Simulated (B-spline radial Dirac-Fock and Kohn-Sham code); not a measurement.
# Ionisation of each subshell: Np¹⁴⁺

System: neptunium as Np¹⁴⁺ in the configuration [Xe] 4f14 5d10 6s1; nuclear rms radius 5.7436 fm (A = 237).

Input file task.json (cfg lists n, l and occupation; rrms is the nuclear radius in fm):

```json
{"items": [{
  "Z": 93,
  "q": 14,
  "cfg": [[1, 0, 2], [2, 0, 2], [2, 1, 6], [3, 0, 2], [3, 1, 6], [3, 2, 10], [4, 0, 2], [4, 1, 6], [4, 2, 10], [4, 3, 14], [5, 0, 2], [5, 1, 6], [5, 2, 10], [6, 0, 1]],
  "A": 237,
  "rrms": 5.7436,
  "do": ["binding"]
}]}
```

Launch: `python xray_run.py task.json out`

Model: Dirac-Fock (average of configuration) total-energy differences with a finite nucleus, the Breit interaction including its frequency dependence, and self-energy and vacuum-polarisation corrections. Program: a radial finite-basis atomic code. Correlation energy is missing from these numbers. Energies are counted from the vacuum level. Not every subshell is listed.

All terms are in eV, carry their sign (relaxation lowers the binding energy) and add up to the binding energy; ⟨r⟩ is the mean radius of the orbital in the initial state.

| subshell | −ε (Koopmans) | relaxation | Breit | self-energy | vacuum polarisation | binding energy | ⟨r⟩ (bohr) |
| --- | --- | --- | --- | --- | --- | --- | --- |
| 1s | 119779.2 | -98.76 | -498.29 | -356.64 | 90.51 | 118916.0 | 0.013 |
| 2s | 22846.7 | -56.47 | -62.17 | -58.70 | 14.38 | 22683.8 | 0.056 |
| 2p1/2 | 22020.5 | -62.30 | -102.91 | -5.42 | 1.74 | 21851.6 | 0.045 |
| 2p3/2 | 17976.9 | -56.02 | -54.55 | -5.39 | -0.43 | 17860.5 | 0.055 |
| 3s | 6050.7 | -29.25 | -12.36 | -13.80 | 3.37 | 5998.7 | 0.145 |
| 3p1/2 | 5675.6 | -30.79 | -20.85 | -1.63 | 0.45 | 5622.8 | 0.136 |
| 3p3/2 | 4731.7 | -27.37 | -10.30 | -1.43 | -0.13 | 4692.5 | 0.154 |
| 3d3/2 | 4142.3 | -31.08 | -9.11 | 0.87 | -0.15 | 4102.8 | 0.133 |
| 3d5/2 | 3953.4 | -29.96 | -6.01 | 0.39 | -0.14 | 3917.6 | 0.139 |
| 4s | 1772.0 | -10.77 | -2.88 | -3.69 | 0.91 | 1755.6 | 0.314 |
| 4p1/2 | 1601.2 | -10.78 | -4.94 | -0.36 | 0.11 | 1585.3 | 0.312 |
| 4p3/2 | 1350.2 | -9.09 | -2.10 | -0.32 | -0.05 | 1338.7 | 0.348 |
| 4d3/2 | 1077.9 | -9.37 | -1.56 | 0.26 | -0.05 | 1067.2 | 0.344 |
| 4d5/2 | 1031.5 | -8.88 | -0.81 | 0.15 | -0.04 | 1021.9 | 0.355 |
| 4f5/2 | 672.1 | -9.72 | -0.06 | 0.23 | -0.04 | 662.5 | 0.343 |
| 4f7/2 | 660.0 | -9.45 | 0.28 | 0.19 | -0.03 | 651.0 | 0.348 |
| 5p1/2 | 515.8 | -2.01 | -1.13 | -0.07 | 0.02 | 512.6 | 0.676 |
| 5p3/2 | 454.0 | -1.55 | -0.43 | -0.06 | -0.02 | 451.9 | 0.744 |
| 5d3/2 | 345.7 | -1.32 | -0.24 | 0.07 | -0.01 | 344.2 | 0.809 |
| 5d5/2 | 335.9 | -1.19 | -0.09 | 0.05 | -0.01 | 334.6 | 0.832 |
| 6s | 252.7 | -0.26 | -0.21 | -0.29 | 0.07 | 252.0 | 1.255 |

For the deepest level, K (1s), the Breit terms make up -0.419 % of the binding energy, QED -0.224 % and orbital relaxation -0.083 %.

Spin-orbit splittings: 2p 3991.0 eV, 3p 930.3 eV, 3d 185.2 eV, 4p 246.6 eV, 4d 45.23 eV, 4f 11.50 eV, 5p 60.67 eV, 5d 9.55 eV.

Going to the tabulated ground configuration of the next ion removes an electron from P1 (6s), computed at 252.0 eV. NIST lists 252 ± 3 eV as the ionisation energy of this species (theoretical), -0.02 eV from the computed value, within the stated uncertainty.
